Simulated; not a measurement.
Two isomers of CH7AlClNSi: A = `[NH2][AlH][CH2][SiH2]Cl`, B = `[NH2][Al]([Cl])[CH2][SiH3]`.

Calculated with an electronic-structure code (gas phase, PBE0-D4/def2-TZVP geometries, no zero-point term in ΔE). CCSD(T)/CBS adds triple-zeta CCSD(T) − MP2 to the extrapolated MP2 energy (def2 sets, frozen cores). DFT in def2-TZVPP. B3LYP here is the variant with VWN-RPA as its local correlation; programs differ in this. Each species was taken in one conformer, which may not be the lowest.

Question: Which is lower in electronic energy at CCSD(T)/CBS, and by how much? (Best estimate.)

Answer: the program gave: B, by 64.8 kJ/mol.

Question: Give E(B) − E(A) in kJ/mol with B3LYP-D4, CCSD/def2-TZVPP, r2SCAN-D4, PBE-D4, PBE0-D4, ωB97M-V, HF/def2-TZVPP. (An estimate is asked.)

Answer: Computed: B3LYP-D4 -63.2, CCSD/def2-TZVPP -68.0, r2SCAN-D4 -66.2, PBE-D4 -60.7, PBE0-D4 -63.1, ωB97M-V -62.4, HF/def2-TZVPP -72.0. None reverses the order clearly.

Largest T1 diagnostic: 0.010.

The D4 term adds +3.7 kJ/mol with B3LYP and +1.9 kJ/mol with PBE0; it sums over pairs of atoms, weighted by their polarisabilities, and B3LYP, whose exchange is more repulsive, gets the larger term. In def2-TZVPP, CCSD(T) changes the Hartree–Fock value by +5.1 kJ/mol (the triples alone add +1.1 kJ/mol) and MP2 changes it by +6.2 kJ/mol.

Wall times of runs on species here (12 atoms): PBE-D4/def2-TZVPP single point (2 runs), 2.6 to 3.6 s each; r2SCAN-D4/def2-TZVPP single point (2 runs), 4.2 to 7.5 s each; wB97M-V/def2-TZVPP single point (2 runs), 11 to 18 s each; CCSD(T)/def2-TZVPP single point (2 runs), 2 to 4.2 min each. They ran on 4 threads of Arm Neoverse V1 or Intel Xeon Platinum 8488C. The hosts were shared with other jobs. The program was a development build.
